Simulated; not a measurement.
Coulomb parameter of the 5f shell of the curium ion Cm+ in the model configuration [Rn] 5f5 6d2 7s2, as a second difference U = [E(n + 0.25) + E(n - 0.25) - 2 E(n)] / (0.25)^2 with all orbitals relaxed. "Bare": the charge of the atom changes with n. "Screened": the 6d shell takes up the change at fixed total charge, which measures U(5f,5f) + U(6d,6d) - 2 U(5f,6d). Calculated with a radial shooting solver on a logarithmic mesh with Libxc functionals: scalar-relativistic Kohn-Sham, SCAN, spin-unpolarised, spherical densities, finite nucleus; meta-GGA in the generalised Kohn-Sham scheme; Fermi nuclear charge, rms radius 5.8153 fm.

case                     configuration  E - E(n) (eV)
start                 [Rn] 5f5 6d2 7s2          0.000
bare +0.25         [Rn] 5f5.25 6d2 7s2         -5.279
bare -0.25         [Rn] 5f4.75 6d2 7s2          6.126
screened +0.25  [Rn] 5f5.25 6d1.75 7s2         -2.796
screened -0.25  [Rn] 5f4.75 6d2.25 7s2          3.000

U(bare) = 13.544 eV, U(screened by 6d) = 3.258 eV, against the Slater integral F0(5f,5f) = 21.799 eV with frozen orbitals.

Time and hardware: 5 timed runs behind this took 0.17 s of wall time each, on one thread (processor not recorded).
